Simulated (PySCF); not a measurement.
Worked example: oscillator strength and radiative lifetime

Al(H)2(OH)(MeCN) (C2H6AlNO), SMILES CC#N.[OH][AlH2] (of its parts, which are bonded in the computed structure), neutral, multiplicity 1.

The structure is a stationary point at PBE-D3(BJ)/def2-SVP. The structure was generated by enumeration; whether it is a known compound was not checked.

TDA-CAM-B3LYP/def2-SVPD (PySCF 2.14.0) puts the first singlet state with f over 0.02 at 6.02 eV (vertical), with the transition dipole (-0.828, 0.122, -0.004) in atomic units.

Q: Find the oscillator strength, the wavelength and the radiative lifetime that this transition would have in vacuum if emission retraced absorption.

A: 
|μ|² = 0.7005 au, so |μ| = 2.13 D. ΔE = 6.02/27.211 = 0.2212 hartree. f = (2/3) ΔE |μ|² = 0.103 (the program prints 0.103).
λ = 1239.84/6.02 = 206 nm; ν = 48555 cm⁻¹.
Einstein's coefficient A = 0.6670 ν² f s⁻¹ (ν in cm⁻¹) = 1.6e8 s⁻¹, so τ = 1/A = 6.2 ns. This state is S2; the lower singlet has f = 0.004. The figure is the radiative limit of this one transition; relaxation, internal conversion, crossing to triplets and a medium change what is measured.
